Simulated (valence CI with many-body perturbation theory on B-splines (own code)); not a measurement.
**Np XII: magnetic and hyperfine properties of the levels**

Calculated by valence CI with perturbative core correlation (CI+MBPT): four valence electrons over a frozen Dirac-Fock core [Xe] 4f14 5d10, a basis of 7 s, 7 p, 7 d, 7 f, 4 g, 2 h functions for each j, with the one-electron correlation potential Σ1, the two-electron term Σ2, the three-electron term Σ3, Breit, model QED; selected CI, second order for the rest, scaled by the run's own slope (own B-spline code, finite nucleus).

No measured levels were compared; by estimate levels hold to about 250 cm⁻¹ or 0.2 % of their energy and the worst to 1 %, as in measured heavy ions of charge 2 to 7; those with d or f electrons hold less well. Among the levels kept, up to 430 cm⁻¹ of a level comes from second order outside the variational space, and about a tenth of that is noise between levels of different J, which matters for small intervals.

A/g_I is the dipole constant over the nuclear g factor μ/I (μ in nuclear magnetons, uniformly magnetised nucleus), B/Q the quadrupole constant per barn. Both hold the static response of the core; the bare values leave it out. Large factors of s and p1/2 electrons are usually good to 5 to 10 %; those of open d and f shells near neutrality can be off by tens of per cent, and small factors of p3/2, d and f electrons come from cancelling terms and can be off by a factor of two or in sign, in half-filled shells by more. B is blank for J = 1/2, where it vanishes, and for nearly pure S terms. Energies count from the lowest level. Levels with J = 0 are left out.

Levels are named by their leading jj configuration (3d3/2^4 stands for four electrons in 3d with j = 3/2), which in mixed levels can hold well under half, so a name can repeat and another be missing. Letters in brackets count levels of one name in rising energy.

| Level | E (eV) | g | A/g_I (MHz) | A/g_I bare | B/Q (MHz/b) | B/Q bare |
| --- | --- | --- | --- | --- | --- | --- |
| (6s^2 6p1/2 6p3/2) J=1 | 14.082 | 1.500 | -17300 | -16900 | 7300 | 6530 |
| (6s^2 6p1/2 6p3/2) J=2 | 14.530 | 1.107 | 17800 | 16500 | 10100 | 9010 |
| (5f5/2 6s^2 6p1/2) J=3 | 15.198 | 0.830 | 16400 | 15600 | 947 | 446 |
| (5f5/2 6s^2 6p1/2) J=2 | 16.845 | 0.941 | -3900 | -3580 | 806 | 430 |
| (5f7/2 6s^2 6p1/2) J=3 | 16.981 | 1.184 | -10900 | -9850 | 154 | -430 |
| (5f7/2 6s^2 6p1/2) J=4 | 17.320 | 1.093 | 12100 | 11600 | -634 | -1210 |
| (6s^2 6p3/2^2) J=2 | 29.755 | 1.259 | 5160 | 4300 | 913 | 753 |
| (5f5/2 6s^2 6p3/2) J=3 | 30.130 | 0.970 | 2120 | 1980 | -1410 | -1460 |
| (5f5/2 6s^2 6p3/2) J=4 | 30.929 | 1.124 | 2100 | 2130 | 9130 | 7890 |
| (5f5/2 6s^2 6p3/2) J=2 | 31.158 | 0.976 | 1240 | 1360 | -6260 | -5590 |
| (5f5/2 6s^2 6p3/2) J=1 | 31.757 | 0.498 | -2810 | -1820 | 1970 | 1650 |
| (5f7/2 6s^2 6p3/2) J=3 | 31.932 | 1.178 | 552 | 808 | -8330 | -7770 |
| (5f7/2 6s^2 6p3/2) J=5 | 31.988 | 1.200 | 2070 | 2010 | 16600 | 14200 |
| (5f5/2^2 6s^2) J=4 [a] | 32.002 | 0.991 | 1240 | 1350 | 1620 | 1180 |
| (5f5/2^2 6s^2) J=4 [b] | 32.537 | 0.898 | 1350 | 1200 | 3760 | 2890 |
| (5f5/2^2 6s^2) J=2 | 33.119 | 0.787 | 380 | 509 | 41.3 | 110 |
| (5f5/2 5f7/2 6s^2) J=5 | 33.358 | 1.032 | 647 | 900 | 2110 | 1360 |
| (5f7/2 6s^2 6p3/2) J=2 | 33.709 | 0.952 | -471 | -238 | 3630 | 3190 |
| (5f5/2 5f7/2 6s^2) J=3 | 34.055 | 1.084 | 611 | 911 | -817 | -678 |
| (5f5/2 5f7/2 6s^2) J=4 | 34.232 | 1.148 | 717 | 1170 | 1060 | 821 |
| (5f7/2^2 6s^2) J=6 | 34.296 | 1.158 | 562 | 960 | 2560 | 1570 |
| (5f7/2^2 6s^2) J=4 | 35.617 | 1.092 | 809 | 976 | 1030 | 826 |
| (5f5/2 5f7/2 6s^2) J=2 | 35.895 | 1.247 | 277 | 996 | -4.39 | 53.3 |
| (5f5/2 5f7/2 6s^2) J=1 | 36.144 | 1.500 | 389 | 786 | 706 | 457 |
| (5f5/2 5f7/2 6s^2) J=6 | 36.240 | 1.007 | 679 | 818 | 4450 | 2950 |
| (6s 6p1/2^2 6p3/2) J=2 | 36.307 | 1.599 | 81000 | 75000 | 11500 | 10200 |
| (5f5/2 6s 6p1/2^2) J=2 | 37.193 | 0.610 | -46700 | -43300 | -770 | -1050 |
| (5f7/2^2 6s^2) J=2 | 37.278 | 1.225 | 549 | 1020 | -584 | -229 |
| (5f5/2 6s 6p1/2^2) J=3 | 37.650 | 1.102 | 38800 | 36400 | -705 | -1050 |
| (5f7/2 6s 6p1/2^2) J=4 | 39.038 | 1.289 | 37200 | 35000 | -1960 | -2430 |
| (6s 6p1/2^2 6p3/2) J=1 | 39.492 | 1.025 | -67500 | -63600 | 10800 | 9780 |
| (5f7/2 6s 6p1/2^2) J=3 | 40.382 | 0.987 | -24700 | -22700 | -2180 | -2520 |
| (6s^2 6p1/2 6d3/2) J=2 | 47.293 | 0.765 | 22700 | 21200 | 1790 | 1150 |
| (6s 6p1/2 6p3/2^2) J=2 | 48.531 | 1.448 | 39100 | 35900 | 2890 | 2480 |
| (5f5/2 6s 6p1/2 6p3/2) J=3 [a] | 48.950 | 1.091 | 20300 | 18900 | -2690 | -2600 |
| (5f5/2 6s 6p1/2 6p3/2) J=2 [a] | 49.631 | 1.012 | 1390 | 1340 | -5750 | -5210 |

Timing: the run behind this needed 12 min on one thread of Intel Xeon at 2.3 GHz. The host was shared with other jobs, which can slow a run.
